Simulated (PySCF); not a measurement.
Isomers of C9H9N, mass 131.073 u with the commonest isotopes. Method used: PBE0-D3(BJ)/def2-SVP geometry optimisation, gas phase (PySCF 2.14.0). One conformer each, none proved a minimum here; rigid rotors.

Question: Order these by rotational constant A, largest first.
A. `[CH3:1][CH2:2][CH2:3][CH2:4][C:5]#[C:6][C:7]#[C:8][C:9]#[N:10]` with C1–C2–C3–C4 180°, C2–C3–C4–C5 180°
B. `[CH:1]#[C:2]/[C:3]([C:4]#[N:5])=[CH:6]/[CH2:7][C:8](=[CH2:9])[CH3:10]` with C3–C6–C7–C8 -109°, C6–C7–C8–C9 -111°
C. `[H]/[N:1]=[CH:2]\[c:3]1[cH:4][cH:5][cH:6][c:7]2[c:8]1[CH2:9][CH2:10]2` with N1–C2–C3–C4 180°

Answer: A (7511 MHz), B (2137 MHz), C (2004 MHz).

Question: Order these by rotational constant B, largest first.
A. `[CH3:1][CH2:2][CH2:3][CH2:4][C:5]#[C:6][C:7]#[C:8][C:9]#[N:10]` with C1–C2–C3–C4 180°, C2–C3–C4–C5 180°
B. `[H]/[N:1]=[CH:2]\[c:3]1[cH:4][cH:5][cH:6][c:7]2[c:8]1[CH2:9][CH2:10]2` with N1–C2–C3–C4 180°
C. `[CH:1]#[C:2]/[C:3]([C:4]#[N:5])=[CH:6]/[CH2:7][C:8](=[CH2:9])[CH3:10]` with C3–C6–C7–C8 -109°, C6–C7–C8–C9 -111°

Answer: B (1389 MHz), C (768.5 MHz), A (293.7 MHz).

Question: Order these by rotational constant C, smallest first.
A. `[CH3:1][CH2:2][CH2:3][CH2:4][C:5]#[C:6][C:7]#[C:8][C:9]#[N:10]` with C1–C2–C3–C4 180°, C2–C3–C4–C5 180°
B. `[CH:1]#[C:2]/[C:3]([C:4]#[N:5])=[CH:6]/[CH2:7][C:8](=[CH2:9])[CH3:10]` with C3–C6–C7–C8 -109°, C6–C7–C8–C9 -111°
C. `[H]/[N:1]=[CH:2]\[c:3]1[cH:4][cH:5][cH:6][c:7]2[c:8]1[CH2:9][CH2:10]2` with N1–C2–C3–C4 180°

Answer: A (284.7 MHz), B (653.7 MHz), C (829.2 MHz).

```json
{"SMILES": "C#C/C(C#N)=C/CC(=C)C", "point group": "C1", "Ia (u·Å²)": "236.48", "Ib (u·Å²)": "657.58", "Ic (u·Å²)": "773.15", "κ": "-0.85", "μa (D)": "1.25", "μb (D)": "3.37", "μc (D)": "0.06"}
{"SMILES": "CCCCC#CC#CC#N", "point group": "Cs", "Ia (u·Å²)": "67.29", "Ib (u·Å²)": "1720.57", "Ic (u·Å²)": "1775.29", "κ": "-1.00", "μa (D)": "6.67", "μb (D)": "1.05", "μc (D)": "0.00"}
{"SMILES": "[H]/N=C\\c1cccc2c1CC2", "point group": "Cs", "Ia (u·Å²)": "252.12", "Ib (u·Å²)": "363.79", "Ic (u·Å²)": "609.47", "κ": "-0.05", "μa (D)": "2.96", "μb (D)": "0.10", "μc (D)": "0.00"}
```

Time and hardware: 3 timed runs behind this (PBE0-D3(BJ)/def2-SVP geometry optimisation; inputs of 19 atoms) needed 1.7 to 2.8 min of wall time each, on one thread (processor not recorded).
